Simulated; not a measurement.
Trial structure: Si(Me)3Cl (intended: SMILES C[Si](C)(C)Cl), reference geometry (rough xTB geometry).

```xyz
14

C     -0.7404     1.6104    -0.3860
Si     0.1567     0.1237     0.3959
C      1.6323    -0.4148    -0.6822
C     -1.0521    -1.3239     0.6612
Cl     0.8766     0.6988     2.2214
H     -1.1534     1.3547    -1.3567
H     -1.5597     1.9524     0.2400
H     -0.0665     2.4508    -0.5264
H      2.1787    -1.2350    -0.2256
H      1.3032    -0.7452    -1.6630
H      2.3330     0.4019    -0.8295
H     -1.4446    -1.6875    -0.2831
H     -1.8971    -1.0266     1.2757
H     -0.5668    -2.1596     1.1583
```
Charge 0, spin multiplicity 1.

Task: Describe the outcome of relaxing it with B3LYP (VWN5)/def2-TZVP, restricted.

Result: After 5 energy evaluations the energy has fallen by 1.35 kcal/mol and the intended bonds are there. The end point (C3v): minimum.

Final geometry:
Distances (Å): C1–Si2 1.871, C1–H6 1.094, C1–H7 1.092, C1–H8 1.092, Si2–C3 1.871, Si2–C4 1.871, Si2–Cl5 2.097, C3–H9 1.092, C3–H10 1.094, C3–H11 1.092, C4–H12 1.094, C4–H13 1.092, C4–H14 1.092; angles (°): Si2–C1–H6 110.5, Si2–C1–H7 111.2, Si2–C1–H8 111.2, H6–C1–H7 108.0, H6–C1–H8 108.0, H7–C1–H8 108.0, C1–Si2–C3 111.5, C1–Si2–C4 111.5, C1–Si2–Cl5 107.4, C3–Si2–C4 111.5, C3–Si2–Cl5 107.4, C4–Si2–Cl5 107.4, Si2–C3–H9 111.2, Si2–C3–H10 110.5, Si2–C3–H11 111.2, H9–C3–H10 108.0, H9–C3–H11 108.0, H10–C3–H11 108.0, Si2–C4–H12 110.5, Si2–C4–H13 111.2, Si2–C4–H14 111.2, H12–C4–H13 108.0, H12–C4–H14 108.0, H13–C4–H14 108.0.

Bonds are judged by distance (1.2 times the sum of covalent radii, 1.32 for bridging hydrogen, 1.5 where pieces are held stiffly; atoms across a flat four-ring of two O, N, S or halogen bridges, and doubly bridged s-block atoms, are not joined).
